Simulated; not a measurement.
Results of a calculation; reference values are marked as such.
The radon ion Rn4+, 82 electrons, occupied as [Hg] 6p(up 2, down 0). Level of theory: scalar-relativistic Kohn-Sham, PBE, spin-polarised, spherical densities, finite nucleus; Fermi nuclear charge, rms radius 5.6915 fm (a radial shooting solver on a logarithmic mesh with Libxc functionals).

Unscreened Slater integrals over Kohn-Sham orbitals (hartree). They are taken over the spin-up orbitals.

| integral | value |
|---|---|
| F0(6p,6p) | 0.43141 |
| F2(6p,6p) | 0.23898 |
| F0(6p,6s) | 0.46545 |
| G1(6p,6s) | 0.29714 |
| F0(6p,5d) | 0.52091 |
| F2(6p,5d) | 0.17951 |
| G1(6p,5d) | 0.061816 |
| G3(6p,5d) | 0.056636 |
| F0(6p,5p) | 0.53526 |
| F2(6p,5p) | 0.14805 |
| G0(6p,5p) | 0.026310 |
| G2(6p,5p) | 0.036200 |
| F0(6s,6s) | 0.51431 |
| F0(6s,5d) | 0.60227 |
| G2(6s,5d) | 0.11704 |
| F0(6s,5p) | 0.62387 |
| G1(6s,5p) | 0.053473 |
| F0(5d,5d) | 0.84304 |
| F2(5d,5d) | 0.44602 |
| F4(5d,5d) | 0.30129 |
| F0(5d,5p) | 0.92157 |
| F2(5d,5p) | 0.47611 |
| G1(5d,5p) | 0.58779 |
| G3(5d,5p) | 0.36870 |
| F0(5p,5p) | 1.0327 |
| F2(5p,5p) | 0.55810 |

Derived for the open shells (J is the average intra-shell exchange parameter used in DFT+U). 6p: J = F2/5 = 0.04780 hartree.

Cost: the run behind this took 0.32 s of wall time on one thread (processor not recorded).
